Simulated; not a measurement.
Consider the formal hydrolysis of a Ge–N bond: `[CH3][Ge]([NH2])([OH])[Cl]` + H₂O → `[CH3][Ge]([OH])([OH])[Cl]` + NH₃.

Computed with an electronic-structure code on PBE0-D4/def2-TZVP structures; ΔE is electronic, products minus reactants. CBS: MP2 limit from def2 TZ/QZ plus the TZ coupled-cluster correction, frozen cores. This one scheme is used for every species. Functionals use def2-TZVPP. For Ge outer-core shells are correlated without core-valence functions, which leaves a few kJ/mol of doubt a bond. Scalar relativity is left out up to krypton. One conformer a species, not always the lowest.

```tsv
species	ωB97M-V energy (Eh)
`[CH3][Ge]([NH2])([OH])[Cl]`	-2708.89152
H₂O	-76.43342
`[CH3][Ge]([OH])([OH])[Cl]`	-2728.78390
NH₃	-56.55141
```

(1) Work out ΔE.

Largest T1 diagnostic among the species: 0.011.

## Answers

(1) ΔE = (-2728.78390) + (-56.55141) − (-2708.89152) − (-76.43342) = -0.01037 Eh = -0.28 eV. CCSD(T)/CBS gives -0.24 eV.

The D4 term adds +0.03 eV with B3LYP and +0.02 eV with PBE0; it sums over pairs of atoms, weighted by their polarisabilities, and B3LYP, whose exchange is more repulsive, gets the larger term. In def2-TZVPP, CCSD(T) changes the Hartree–Fock value by +0.06 eV (the triples alone add +0.00 eV) and MP2 changes it by +0.07 eV.

B3LYP here is the variant with VWN-RPA as its local correlation; programs differ in this.

Wall times of runs on species here (3 to 11 atoms): B97M-V/def2-TZVPP single point (3 runs), 0.55 to 11 s each on 2 to 4 threads; PBE0-D4/def2-TZVP relaxation (4 runs), 0.8 to 51 s each on 2 to 4 threads, plus one NVIDIA H100 GPU for one of the runs. The processor was AMD EPYC 7R13 (where recorded). Some hosts and some GPUs were shared, and the program was a development build.
